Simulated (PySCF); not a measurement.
HF₂, charge -1, singlet, at a GFN2-xTB geometry, atoms displaced at random by about 0.02 Å a coordinate; HF/3-21G (PySCF).

Input for PySCF:
```python
from pyscf import gto, scf
from pyscf.geomopt import geometric_solver

mol = gto.M(
    atom='''
F     0.007652    0.037324   -1.140536
H     0.000783   -0.000136    0.022470
F     0.000593    0.008032    1.156879
''',
    basis='3-21g',
    charge=-1,
    spin=0,
    verbose=3,
)

def method(m):
    mf = scf.RHF(m)
    return mf

conv, mol_eq = geometric_solver.kernel(method(mol), maxsteps=100, convergence_set='NWCHEM_LOOSE')
print('optimisation converged:', conv)
print(mol_eq.tostring(format='xyz'))
mf = method(mol_eq)
mf.kernel()
```

Output, abridged:

```
Custom engine selected.
Bonds will be generated from interatomic distances less than 1.20 times sum of covalent radii
Creating artificial bond to isolated atom: 1-2
Creating artificial bond to isolated atom: 2-3
Creating artificial bond to isolated atom: 3-2
9 internal coordinates being used (instead of 9 Cartesians)
Internal coordinate system (atoms numbered from 1):
Distance 1-2
Distance 2-3
LinearAngleX 1-2-3
LinearAngleY 1-2-3
Translation-X 1-3
Translation-Y 1-3
Translation-Z 1-3
Rotation-A 1-3
Rotation-B 1-3
Rotation-C 1-3
<class 'geometric.internal.Distance'> : 2
<class 'geometric.internal.LinearAngle'> : 2
<class 'geometric.internal.TranslationX'> : 1
<class 'geometric.internal.TranslationY'> : 1
<class 'geometric.internal.TranslationZ'> : 1
<class 'geometric.internal.RotationA'> : 1
<class 'geometric.internal.RotationB'> : 1
<class 'geometric.internal.RotationC'> : 1
> ===== Optimization Info: ====
> Job type: Energy minimization
> Maximum number of optimization cycles: 100
> Initial / maximum trust radius (Angstrom): 0.100 / 0.300
> Convergence Criteria:
> Will converge when all 5 criteria are reached:
>  |Delta-E| < 1.00e-06
>  RMS-Grad  < 3.00e-03
>  Max-Grad  < 4.50e-03
>  RMS-Disp  < 3.60e-03
>  Max-Disp  < 5.40e-03
> === End Optimization Info ===

Geometry optimization cycle 1
Cartesian coordinates (Angstrom)
 Atom        New coordinates             dX        dY        dZ
   F   0.007652   0.037324  -1.140536    0.000000  0.000000  0.000000
   H   0.000783  -0.000136   0.022470    0.000000  0.000000 -0.000000
   F   0.000593   0.008032   1.156879    0.000000  0.000000 -0.000000

WARN: Mole.unit (angstrom) is changed to Bohr

converged SCF energy = -198.35750407503
--------------- RHF_Scanner gradients ---------------
         x                y                z
0 F     0.0002629063     0.0017765481    -0.0034623382
1 H    -0.0005113990    -0.0034868313     0.0030066162
2 F     0.0002484927     0.0017102832     0.0004557220
----------------------------------------------
cycle 1: E = -198.357504075  dE = -198.358  norm(grad) = 0.00631402
Step    0 : Gradient = 3.645e-03/4.632e-03 (rms/max) Energy = -198.3575040750
[...]
Geometry optimization cycle 2
Cartesian coordinates (Angstrom)
 Atom        New coordinates             dX        dY        dZ
   F   0.006596   0.030182  -1.127614   -0.001056 -0.007142  0.012922
   H   0.002842   0.013957   0.017271    0.002059  0.014093 -0.005199
[...]
converged SCF energy = -198.357566956364
Step    1 : Displace = 1.364e-02/1.516e-02 (rms/max) Trust = 1.000e-01 (=) Grad = 3.798e-03/5.234e-03 (rms/max) E (change) = -198.3575669564 (-6.288e-05) Quality = 0.478
converged SCF energy = -198.357610401066
[...]
----------------------------------------------
cycle 3: E = -198.357610401  dE = -4.34447e-05  norm(grad) = 0.00304898
Step    2 : Displace = 9.498e-03/1.231e-02 (rms/max) Trust = 1.000e-01 (=) Grad = 1.760e-03/1.873e-03 (rms/max) E (change) = -198.3576104011 (-4.344e-05) Quality = 0.460
[...]
Geometry optimization cycle 4
Cartesian coordinates (Angstrom)
 Atom        New coordinates             dX        dY        dZ
   F   0.006541   0.029756  -1.133078    0.000505  0.003485  0.001882
   H   0.002988   0.014936   0.013711   -0.001035 -0.007100  0.000979
   F  -0.000501   0.000529   1.158180    0.000530  0.003615 -0.002861
converged SCF energy = -198.357634266427
--------------- RHF_Scanner gradients ---------------
         x                y                z
0 F     0.0000030338     0.0000183309    -0.0002998013
1 H    -0.0000050037    -0.0000322405     0.0002540935
2 F     0.0000019699     0.0000139096     0.0000457077
----------------------------------------------
cycle 4: E = -198.357634266  dE = -2.38654e-05  norm(grad) = 0.000397669
Step    3 : Displace = 5.306e-03/6.986e-03 (rms/max) Trust = 1.000e-01 (=) Grad = 2.296e-04/3.004e-04 (rms/max) E (change) = -198.3576342664 (-2.387e-05) Quality = 1.007
[...]
Geometry optimization cycle 5
Cartesian coordinates (Angstrom)
 Atom        New coordinates             dX        dY        dZ
   F   0.006522   0.029630  -1.132474   -0.000019 -0.000125  0.000604
   H   0.003023   0.015170   0.013152    0.000035  0.000234 -0.000559
   F  -0.000517   0.000420   1.158135   -0.000016 -0.000109 -0.000045
converged SCF energy = -198.357634616714
--------------- RHF_Scanner gradients ---------------
         x                y                z
0 F    -0.0000016445    -0.0000113589    -0.0000078561
1 H     0.0000031198     0.0000220133     0.0000705213
2 F    -0.0000014753    -0.0000106545    -0.0000626652
----------------------------------------------
cycle 5: E = -198.357634617  dE = -3.50287e-07  norm(grad) = 9.85071e-05
Step    4 : Displace = 4.781e-04/6.058e-04 (rms/max) Trust = 1.414e-01 (+) Grad = 5.687e-05/7.394e-05 (rms/max) E (change) = -198.3576346167 (-3.503e-07) Quality = 1.101
[...]
Converged! =D

optimisation converged: True
3
XYZ from PySCF
F           0.00652188        0.02963042       -1.13247403
H           0.00302312        0.01516982        0.01315193
F          -0.00051700        0.00041976        1.15813510
converged SCF energy = -198.357634616716
```
